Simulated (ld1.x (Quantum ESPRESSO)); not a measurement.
## Pseudopotential generation for Np: PAW, PBEsol, fully relativistic.

Input for ld1.x (Quantum ESPRESSO) 7.5:

```
&input
   title='Np', zed=93., rel=2, dft='PBESOL', iswitch=3,
   config='[Rn] 5f4 6d1 7s2 7p0', rel_dist='average',
   nld=7, rlderiv=5.10, eminld=-6.0, emaxld=5.0, deld=0.02
 /
 &inputp
   pseudotype=3, lpaw=.true., tm=.true., lloc=-2, rcloc=1.00,
   nlcc=.true., new_core_ps=.true., rcore=0.70,
   which_augfun='PSQ', rmatch_augfun=0.90,
   file_pseudopw='Np.UPF', file_wfcaegen='ae.wfc', file_wfcncgen='nc.wfc', file_beta='beta', file_chi='chi', file_wfcusgen='us.wfc'
 /
8
6S  1  0   2.00   0.00  1.80  2.05  0.0
7S  2  0   2.00   0.00  1.80  2.05  0.0
6P  2  1   6.00   0.00  2.30  2.80  0.0
7P  3  1   0.00   0.00  2.30  2.80  0.0
6D  3  2   1.00   0.00  3.75  4.70  0.0
6D  3  2   0.00   4.00  3.75  4.70  0.0
5F  4  3   4.00   0.00  1.00  1.35  0.0
5F  4  3   0.00   3.85  1.00  1.35  0.0
 &test
   configts(1)='5f4 6s2 6p6 6d1 7s2 7p0'
 /
```

Command:

```bash
ld1.x < Np.in > Np.out
```

Resulting log (shortened: banner, matrices, multipoles, cross overlaps and the repeated all-electron block are left out):

```
Program LD1 v.7.5
 classical turning point too close to mesh           7           0          -1
 classical turning point too close to mesh           7           1           1
 classical turning point too close to mesh           7           1          -2
     --------------------------- All-electron run ----------------------------

     Np
     dirac relativistic calculation

     atomic number is 93.00
     dft =PBESOL   lsd =0 sic =0 latt =0  beta=0.20 tr2=1.0E-14
     Exchange-correlation= PBESOL
                           (   1   4  10   8   0   0   0)
     mesh =1293 r(mesh) = 101.23054 a.u. xmin = -7.00 dx = 0.01250
     1 Ry =  13.60569312 eV, c = 137.03599908

     n l j   nl                  e(Ry)          e(Ha)          e(eV)
     Spin orbit split results
     1 0 0.5 1S 1( 2.00)     -8739.0736     -4369.5368   -118901.1542
     2 0 0.5 2S 1( 2.00)     -1638.8258      -819.4129    -22297.3616
     2 1 0.5 2P 1( 2.00)     -1580.4489      -790.2244    -21503.1024
     2 1 1.5 2P 1( 4.00)     -1283.5095      -641.7547    -17463.0362
     3 0 0.5 3S 1( 2.00)      -415.1805      -207.5902     -5648.8180
     3 1 0.5 3P 1( 2.00)      -388.7298      -194.3649     -5288.9380
     3 1 1.5 3P 1( 4.00)      -320.1152      -160.0576     -4355.3886
     4 0 0.5 4S 1( 2.00)      -106.5055       -53.2527     -1449.0811
     4 1 0.5 4P 1( 2.00)       -94.5714       -47.2857     -1286.7088
     4 1 1.5 4P 1( 4.00)       -76.5770       -38.2885     -1041.8837
     3 2 1.5 3D 1( 4.00)      -278.5591      -139.2795     -3789.9896
     3 2 2.5 3D 1( 6.00)      -264.7275      -132.3637     -3601.8005
     5 0 0.5 5S 1( 2.00)       -23.8420       -11.9210      -324.3867
     5 1 0.5 5P 1( 2.00)       -19.1736        -9.5868      -260.8698
     5 1 1.5 5P 1( 4.00)       -14.8474        -7.4237      -202.0097
     4 2 1.5 4D 1( 4.00)       -57.6707       -28.8353      -784.6496
     4 2 2.5 4D 1( 6.00)       -54.3744       -27.1872      -739.8019
     6 0 0.5 6S 1( 2.00)        -3.6556        -1.8278       -49.7364
     5 2 1.5 5D 1( 4.00)        -8.0339        -4.0169      -109.3066
     5 2 2.5 5D 1( 6.00)        -7.3907        -3.6954      -100.5562
     4 3 2.5 4F 1( 6.00)       -29.5077       -14.7539      -401.4731
     4 3 3.5 4F 1( 8.00)       -28.6406       -14.3203      -389.6748
     6 1 0.5 6P 1( 2.00)        -2.2987        -1.1493       -31.2754
     6 1 1.5 6P 1( 4.00)        -1.5915        -0.7958       -21.6537
     5 3 2.5 5F 1( 1.71)        -0.3461        -0.1730        -4.7088
     5 3 3.5 5F 1( 2.29)        -0.2752        -0.1376        -3.7448
     6 2 1.5 6D 1( 0.40)        -0.1923        -0.0962        -2.6168
     6 2 2.5 6D 1( 0.60)        -0.1542        -0.0771        -2.0982
     7 0 0.5 7S 1( 2.00)        -0.3193        -0.1597        -4.3445
     7 1 0.5 7P 1( 0.00)        -0.1169        -0.0585        -1.5906
     7 1 1.5 7P 1( 0.00)        -0.0718        -0.0359        -0.9772
     Averaged results
     1 0     1S 1( 2.00)     -8739.0736     -4369.5368   -118901.1542
     2 0     2S 1( 2.00)     -1638.8258      -819.4129    -22297.3616
     2 1     2P 1( 6.00)     -1382.4893      -691.2446    -18809.7249
     3 0     3S 1( 2.00)      -415.1805      -207.5902     -5648.8180
     3 1     3P 1( 6.00)      -342.9867      -171.4933     -4666.5717
     4 0     4S 1( 2.00)      -106.5055       -53.2527     -1449.0811
     4 1     4P 1( 6.00)       -82.5751       -41.2876     -1123.4921
     3 2     3D 1(10.00)      -270.2601      -135.1301     -3677.0762
     5 0     5S 1( 2.00)       -23.8420       -11.9210      -324.3867
     5 1     5P 1( 6.00)       -16.2895        -8.1447      -221.6297
     4 2     4D 1(10.00)       -55.6929       -27.8465      -757.7410
     6 0     6S 1( 2.00)        -3.6556        -1.8278       -49.7364
     5 2     5D 1(10.00)        -7.6480        -3.8240      -104.0564
     4 3     4F 1(14.00)       -29.0122       -14.5061      -394.7312
     6 1     6P 1( 6.00)        -1.8272        -0.9136       -24.8609
     5 3     5F 1( 4.00)        -0.3056        -0.1528        -4.1580
     6 2     6D 1( 1.00)        -0.1695        -0.0847        -2.3057
     7 0     7S 1( 2.00)        -0.3193        -0.1597        -4.3445
     7 1     7P 1( 0.00)        -0.0868        -0.0434        -1.1816

     final scf error:  6.6E-15 reached in  28 iterations

     Etot =  -57744.745227 Ry,  -28872.372614 Ha, -785657.283027 eV

     Ekin =   71301.815649 Ry,   35650.907824 Ha,  970110.622829 eV
     Encl = -149579.033161 Ry,  -74789.516581 Ha,-2035126.422825 eV
     Eh   =   21495.014739 Ry,   10747.507369 Ha,  292454.574210 eV
     Exc  =    -962.542454 Ry,    -481.271227 Ha,  -13096.057240 eV

     normalization and overlap integrals

     s(1S/1S) =  1.000000  <r> =   0.0134  <r2> =    0.0003  r(max) =   0.0080
     s(2S/2S) =  1.000000  <r> =   0.0556  <r2> =    0.0037  r(max) =   0.0476
     s(2P/2P) =  1.000000  <r> =   0.0449  <r2> =    0.0026  r(max) =   0.0344
     s(2P/2P) =  1.000000  <r> =   0.0553  <r2> =    0.0037  r(max) =   0.0431
     s(3S/3S) =  1.000000  <r> =   0.1448  <r2> =    0.0241  r(max) =   0.1343
     s(3P/3P) =  1.000000  <r> =   0.1359  <r2> =    0.0217  r(max) =   0.1246
     s(3P/3P) =  1.000000  <r> =   0.1546  <r2> =    0.0278  r(max) =   0.1430
     s(4S/4S) =  1.000000  <r> =   0.3144  <r2> =    0.1118  r(max) =   0.2989
     s(4P/4P) =  1.000000  <r> =   0.3126  <r2> =    0.1114  r(max) =   0.2952
     s(4P/4P) =  1.000000  <r> =   0.3495  <r2> =    0.1387  r(max) =   0.3304
     s(3D/3D) =  1.000000  <r> =   0.1332  <r2> =    0.0208  r(max) =   0.1100
     s(3D/3D) =  1.000000  <r> =   0.1387  <r2> =    0.0224  r(max) =   0.1142
     s(5S/5S) =  1.000000  <r> =   0.6532  <r2> =    0.4771  r(max) =   0.6249
     s(5P/5P) =  1.000000  <r> =   0.6788  <r2> =    0.5176  r(max) =   0.6408
     s(5P/5P) =  1.000000  <r> =   0.7582  <r2> =    0.6452  r(max) =   0.7081
     s(4D/4D) =  1.000000  <r> =   0.3457  <r2> =    0.1377  r(max) =   0.3182
     s(4D/4D) =  1.000000  <r> =   0.3567  <r2> =    0.1464  r(max) =   0.3262
     s(6S/6S) =  1.000000  <r> =   1.4386  <r2> =    2.3124  r(max) =   1.3230
     s(5D/5D) =  1.000000  <r> =   0.8466  <r2> =    0.8140  r(max) =   0.7633
     s(5D/5D) =  1.000000  <r> =   0.8746  <r2> =    0.8689  r(max) =   0.7925
     s(4F/4F) =  1.000000  <r> =   0.3449  <r2> =    0.1392  r(max) =   0.2773
     s(4F/4F) =  1.000000  <r> =   0.3503  <r2> =    0.1434  r(max) =   0.2843
     s(6P/6P) =  1.000000  <r> =   1.6091  <r2> =    2.9127  r(max) =   1.4440
     s(6P/6P) =  1.000000  <r> =   1.8550  <r2> =    3.8812  r(max) =   1.6362
     s(5F/5F) =  1.000000  <r> =   1.3928  <r2> =    2.4335  r(max) =   1.0049
     s(5F/5F) =  1.000000  <r> =   1.4433  <r2> =    2.6394  r(max) =   1.0304
     s(6D/6D) =  1.000000  <r> =   3.1070  <r2> =   11.5993  r(max) =   2.2931
     s(6D/6D) =  1.000000  <r> =   3.3404  <r2> =   13.4810  r(max) =   2.4410
     s(7S/7S) =  1.000000  <r> =   3.9818  <r2> =   17.9249  r(max) =   3.4209
     s(7P/7P) =  1.000000  <r> =   5.2841  <r2> =   32.1157  r(max) =   4.3379
     s(7P/7P) =  1.000000  <r> =   6.2856  <r2> =   45.6519  r(max) =   5.1034

     ------------------------ End of All-electron run ------------------------

     --------------------- Generating PAW atomic setup --------------------

      Generating local potential from pseudized AE potential:
      Matching radius rcloc =   1.0000
      Enforcing V''(0)=0 (lloc=-2)

      Local pseudo, rcloc= 0.992 Estimated cut-off energy=    31.92 Ry

      Computing core charge for nlcc:

       r > 0.71 : true rho core
      Core charge pseudized with two Bessel functions
      Integrated core pseudo-charge :  28.26

     Fully relativistic calculation: |psi|^2

     Wfc 6S LC norm =  0.99969243 SC norm =  0.00030757 missing  0.00000000
     Speed at rcutus      0.556 a.u.,  v/c =  0.004056,  (v/c)^2 = -0.00001645

     Wfc 7S LC norm =  0.99996265 SC norm =  0.00003687 missing  0.00000048
     Speed at rcutus      0.339 a.u.,  v/c =  0.002472,  (v/c)^2 =  0.00000611

     Wfc 6P LC norm =  0.99975521 SC norm =  0.00024479 missing  0.00000000
     Speed at rcutus      0.304 a.u.,  v/c =  0.002221,  (v/c)^2 = -0.00000493

     Wfc 6P LC norm =  0.99981551 SC norm =  0.00018449 missing  0.00000000
     Speed at rcutus      0.265 a.u.,  v/c =  0.001934,  (v/c)^2 = -0.00000374

     Wfc 7P LC norm =  0.99998014 SC norm =  0.00001978 missing  0.00000008
     Speed at rcutus      0.311 a.u.,  v/c =  0.002266,  (v/c)^2 =  0.00000513

     Wfc 7P LC norm =  0.99998590 SC norm =  0.00001279 missing  0.00000131
     Speed at rcutus      0.164 a.u.,  v/c =  0.001197,  (v/c)^2 =  0.00000143

     Wfc 6D LC norm =  0.99993440 SC norm =  0.00006559 missing  0.00000001
     Speed at rcutus      0.136 a.u.,  v/c =  0.000993,  (v/c)^2 =  0.00000099

     Wfc 6D LC norm =  0.99994351 SC norm =  0.00005589 missing  0.00000061
     Speed at rcutus      0.163 a.u.,  v/c =  0.001190,  (v/c)^2 =  0.00000142

     Wfc 5F LC norm =  0.99967324 SC norm =  0.00032676 missing  0.00000000
     Speed at rcutus      2.184 a.u.,  v/c =  0.015935,  (v/c)^2 =  0.00025393

     Wfc 5F LC norm =  0.99969017 SC norm =  0.00030981 missing  0.00000002
     Speed at rcutus      2.190 a.u.,  v/c =  0.015979,  (v/c)^2 =  0.00025533
      Wfc-us  6S rcutus= 2.049  Estimated cut-off energy=    12.87 Ry
      Wfc-us  7S rcutus= 2.049  Estimated cut-off energy=    24.70 Ry
      Wfc-us  6P rcutus= 2.766  Estimated cut-off energy=    11.47 Ry
      Wfc-us  6P rcutus= 2.766  Estimated cut-off energy=    11.12 Ry
      Wfc-us  7P rcutus= 2.766  Estimated cut-off energy=    21.33 Ry
      Wfc-us  7P rcutus= 2.766  Estimated cut-off energy=    20.16 Ry
      Wfc-us  6D rcutus= 4.676  Estimated cut-off energy=     5.42 Ry
      Wfc-us  6D rcutus= 4.676  Estimated cut-off energy=     5.38 Ry
      Wfc-us  6D rcutus= 4.676  Estimated cut-off energy=     6.13 Ry
      Wfc-us  6D rcutus= 4.676  Estimated cut-off energy=     5.96 Ry
      Wfc-us  5F rcutus= 1.340  Estimated cut-off energy=    86.77 Ry
      Wfc-us  5F rcutus= 1.340  Estimated cut-off energy=    86.60 Ry
      Wfc-us  5F rcutus= 1.340  Estimated cut-off energy=   118.27 Ry
      Wfc-us  5F rcutus= 1.340  Estimated cut-off energy=   115.11 Ry

     Required augmentation: PSQ   radius:    0.900000

     Q pseudized with Bessel functions
     Expected ecutrho=     736.6651 due to l1=  2   l2=  3

     Estimated PAW energy =-1062.868808 Ryd

     ------------------- End of pseudopotential generation -------------------

 classical turning point too close to mesh           7           0          -1
 classical turning point too close to mesh           7           1           1
 classical turning point too close to mesh           7           1          -2
     Computing logarithmic derivative in   5.07167
     Computing logarithmic derivative in   5.07167
     Computing the partial wave expansion
     R is outside the sphere for l=    0 j= 0.50
     R is outside the sphere for l=    0 j= 0.50
     R is outside the sphere for l=    1 j= 0.50
     R is outside the sphere for l=    1 j= 0.50
     R is outside the sphere for l=    1 j= 1.50
     R is outside the sphere for l=    1 j= 1.50
     R is outside the sphere for l=    2 j= 1.50
     R is outside the sphere for l=    2 j= 1.50
     R is outside the sphere for l=    2 j= 2.50
     R is outside the sphere for l=    2 j= 2.50
     R is outside the sphere for l=    3 j= 2.50
     R is outside the sphere for l=    3 j= 2.50
     R is outside the sphere for l=    3 j= 3.50
     R is outside the sphere for l=    3 j= 3.50

     ---------------------- Testing the pseudopotential ----------------------

     Np
     dirac relativistic calculation

     atomic number is 93.00   valence charge is 15.00
     dft = SLA  PW   PSX  PSC   lsd =0 sic =0 latt =0  beta=0.20 tr2=1.0E-14
     mesh =1293 r(mesh) = 101.23054 xmin = -7.00 dx = 0.01250

     n l  j  nl             e AE (Ry)       e PS (Ry)    De AE-PS (Ry)
     4 3 2.5 5F   1( 1.71)       -0.34609       -0.34604       -0.00005
     4 3 3.5 5F   1( 2.29)       -0.27524       -0.27526        0.00002
     1 0 0.5 6S   1( 2.00)       -3.65556       -3.65556        0.00000
     2 1 0.5 6P   1( 2.00)       -2.29870       -2.29870        0.00000
     2 1 1.5 6P   1( 4.00)       -1.59152       -1.59152        0.00000
     3 2 1.5 6D   1( 0.40)       -0.19233       -0.19233        0.00000
     3 2 2.5 6D   1( 0.60)       -0.15422       -0.15422        0.00000
     2 0 0.5 7S   1( 2.00)       -0.31931       -0.31931       -0.00000
     3 1 0.5 7P   1( 0.00)       -0.11691       -0.11690       -0.00000
     3 1 1.5 7P   1( 0.00)       -0.07182       -0.07182        0.00000

     eps = 5.4E-16  iter = 10

     Etot =  -57744.745227 Ry,  -28872.372614 Ha, -785657.283027 eV
     Etotps = -1062.868738 Ry,    -531.434369 Ha,  -14461.065873 eV

     Ekin =     261.619370 Ry,     130.809685 Ha,    3559.512859 eV
     Encl =    -467.397851 Ry,    -233.698925 Ha,   -6359.271725 eV
     Ehrt =     105.452204 Ry,      52.726102 Ha,    1434.750327 eV
     Ecxc =    -962.542460 Ry,    -481.271230 Ha,  -13096.057334 eV
     (Ecc =     -84.090506 Ry,     -42.045253 Ha,   -1144.109622 eV)

     ---------------------- End of pseudopotential test ----------------------
```

Generation and configuration tests took about 6.6 s on one core of a shared server CPU.
